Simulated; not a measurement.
Results at the PBE0-D4/def2-TZVP geometry: HOMO energy (PBE0/def2-TZVPP) -7.62 eV; size of the dipole moment (PBE/def2-TZVPP) 1.61 D; HOMO energy (PBE/def2-TZVPP) -6.42 eV.

Each molecule was computed in one conformer, which needn't be the lowest.

Question: Which molecule gave them?
A. `OC1CB1F`
B. `SB1OC[SiH2]1`
C. `O[SiH]1BC1`
D. `C#C[O][SbH2]`

Answer: B. The others give `C#C[O][SbH2]`: -6.82, 2.97, -5.60; `O[SiH]1BC1`: -6.83, 2.47, -5.78; `OC1CB1F`: -7.07, 0.76, -5.62.

Wall times of runs on species here: PBE0-D4/def2-TZVP vibrational analysis (3 runs), 75 s to 2.4 min each. They ran on 2 threads of various AMD EPYC and Arm Neoverse processors. Shared hosts; development build.
